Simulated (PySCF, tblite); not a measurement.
Isomers of C7H13ClO, one GFN2-xTB conformer each. Single-point energies are computed at PBE0/pcSseg-1 (PySCF, gas phase, no added dispersion term), electronic only.

| SMILES | GFN2-xTB relative energy (kcal/mol) |
| --- | --- |
| CCC[C@@H](CC)C(=O)Cl | 1.5 |
| CCCC(C)(C)C(=O)Cl | 0.0 |
| ClC[C@H]1CCCCCO1 | 4.6 |
| CC(C)C[C@H](C)C(=O)Cl | 0.2 |
| CC(C)[C@@H](C)CC(=O)Cl | 1.4 |
| CC[C@@H](C)[C@@H](C)C(=O)Cl | 2.2 |

Conformers: `[CH3:1][CH2:2][CH2:3][C@@H:4]([CH2:5][CH3:6])[C:7](=[O:8])[Cl:9]` with C1–C2–C3–C4 -177°, C2–C3–C4–C5 175°, C3–C4–C5–C6 -175°, C3–C4–C7–O8 -61°; `[CH3:1][CH2:2][CH2:3][C:4]([CH3:5])([CH3:6])[C:7](=[O:8])[Cl:9]` with C1–C2–C3–C4 176°, C2–C3–C4–C5 63°, C3–C4–C7–O8 123°; `[Cl:1][CH2:2][C@H:3]1[CH2:4][CH2:5][CH2:6][CH2:7][CH2:8][O:9]1` with Cl1–C2–C3–C4 171°, C2–C3–C4–C5 -169°, C3–C4–C5–C6 -54°, C4–C5–C6–C7 73°, C5–C6–C7–C8 -85°; `[CH3:1][CH:2]([CH3:3])[CH2:4][C@H:5]([CH3:6])[C:7](=[O:8])[Cl:9]` with C1–C2–C4–C5 -173°, C2–C4–C5–C6 178°, C4–C5–C7–O8 -123°; `[CH3:1][CH:2]([CH3:3])[C@@H:4]([CH3:5])[CH2:6][C:7](=[O:8])[Cl:9]` with C1–C2–C4–C5 -74°, C2–C4–C6–C7 163°, C4–C6–C7–O8 -11°; `[CH3:1][CH2:2][C@@H:3]([CH3:4])[C@@H:5]([CH3:6])[C:7](=[O:8])[Cl:9]` with C1–C2–C3–C4 174°, C2–C3–C5–C6 -178°, C3–C5–C7–O8 -31°.

Problem. What does PBE0/pcSseg-1 give for the same structures?

Solution. 
```json
{"SMILES": "CCCC(C)(C)C(=O)Cl", "PBE0/pcSseg-1 E (Eh)": "-809.38830", "PBE0/pcSseg-1 (kcal/mol)": "0.0", "GFN2-xTB (kcal/mol)": "0.0", "point group": "C1"}
{"SMILES": "CC(C)C[C@H](C)C(=O)Cl", "PBE0/pcSseg-1 E (Eh)": "-809.38797", "PBE0/pcSseg-1 (kcal/mol)": "0.2", "GFN2-xTB (kcal/mol)": "0.2", "point group": "C1"}
{"SMILES": "CC(C)[C@@H](C)CC(=O)Cl", "PBE0/pcSseg-1 E (Eh)": "-809.38695", "PBE0/pcSseg-1 (kcal/mol)": "0.8", "GFN2-xTB (kcal/mol)": "1.4", "point group": "C1"}
{"SMILES": "CCC[C@@H](CC)C(=O)Cl", "PBE0/pcSseg-1 E (Eh)": "-809.38632", "PBE0/pcSseg-1 (kcal/mol)": "1.2", "GFN2-xTB (kcal/mol)": "1.5", "point group": "C1"}
{"SMILES": "CC[C@@H](C)[C@@H](C)C(=O)Cl", "PBE0/pcSseg-1 E (Eh)": "-809.38468", "PBE0/pcSseg-1 (kcal/mol)": "2.3", "GFN2-xTB (kcal/mol)": "2.2", "point group": "C1"}
{"SMILES": "ClC[C@H]1CCCCCO1", "PBE0/pcSseg-1 E (Eh)": "-809.36576", "PBE0/pcSseg-1 (kcal/mol)": "14.1", "GFN2-xTB (kcal/mol)": "4.6", "point group": "C1"}
```

Both levels put the same isomer lowest; measured from each level's own lowest isomer, the values differ by up to 9.5 kcal/mol (ClC[C@H]1CCCCCO1: 4.6 against 14.1). As drawn, the lowest has a C=O bond and a quaternary carbon, which the highest lacks. Neighbours under 2.5 kcal/mol apart (CCCC(C)(C)C(=O)Cl and CC(C)C[C@H](C)C(=O)Cl; CC(C)C[C@H](C)C(=O)Cl and CC(C)[C@@H](C)CC(=O)Cl; CC(C)[C@@H](C)CC(=O)Cl and CCC[C@@H](CC)C(=O)Cl; CCC[C@@H](CC)C(=O)Cl and CC[C@@H](C)[C@@H](C)C(=O)Cl) can change places with a better method, another conformer or zero-point energy.

Problem. Which frontier levels, dipoles and rotational constants go with these structures?

Solution. 
```json
{"SMILES": "CCCC(C)(C)C(=O)Cl", "HOMO (eV, PBE0/pcSseg-1)": "-8.29", "LUMO (eV)": "-0.89", "dipole (D)": "3.06", "A, B, C (MHz)": "1525, 1054, 862.6"}
{"SMILES": "CC(C)C[C@H](C)C(=O)Cl", "HOMO (eV, PBE0/pcSseg-1)": "-8.32", "LUMO (eV)": "-0.92", "dipole (D)": "3.01", "A, B, C (MHz)": "1772, 866.3, 826.8"}
{"SMILES": "CC(C)[C@@H](C)CC(=O)Cl", "HOMO (eV, PBE0/pcSseg-1)": "-8.52", "LUMO (eV)": "-0.96", "dipole (D)": "3.19", "A, B, C (MHz)": "2232, 673.8, 632.2"}
{"SMILES": "CCC[C@@H](CC)C(=O)Cl", "HOMO (eV, PBE0/pcSseg-1)": "-8.40", "LUMO (eV)": "-1.00", "dipole (D)": "3.02", "A, B, C (MHz)": "1555, 912.8, 690.1"}
{"SMILES": "CC[C@@H](C)[C@@H](C)C(=O)Cl", "HOMO (eV, PBE0/pcSseg-1)": "-8.26", "LUMO (eV)": "-1.01", "dipole (D)": "3.00", "A, B, C (MHz)": "1699, 981.2, 826.4"}
{"SMILES": "ClC[C@H]1CCCCCO1", "HOMO (eV, PBE0/pcSseg-1)": "-7.33", "LUMO (eV)": "1.08", "dipole (D)": "2.73", "A, B, C (MHz)": "2613, 820.4, 677.3"}
```

Problem. What happens when harmonic zero-point energies from GFN2-xTB frequencies are added?

Solution. 
```tsv
SMILES	ZPE (kcal/mol)	electronic (kcal/mol)	with ZPE (kcal/mol)
CCCC(C)(C)C(=O)Cl	117.1	0.0	0.0
CC(C)C[C@H](C)C(=O)Cl	117.2	0.2	0.4
CC(C)[C@@H](C)CC(=O)Cl	117.1	0.8	0.9
CCC[C@@H](CC)C(=O)Cl	117.4	1.2	1.6
CC[C@@H](C)[C@@H](C)C(=O)Cl	117.4	2.3	2.6
ClC[C@H]1CCCCCO1	119.2	14.1	16.2
```

The zero-point energies span 2.1 kcal/mol. The order is unchanged.

Wall time of the runs with 22 atoms in the input, where recorded: PBE0/pcSseg-1 NMR shielding in PySCF (6 runs), 46 s to 2.6 min each. They ran on one thread of Arm Neoverse V1 (where recorded). Each time covers all that its run computed. Some hosts were shared with other jobs.
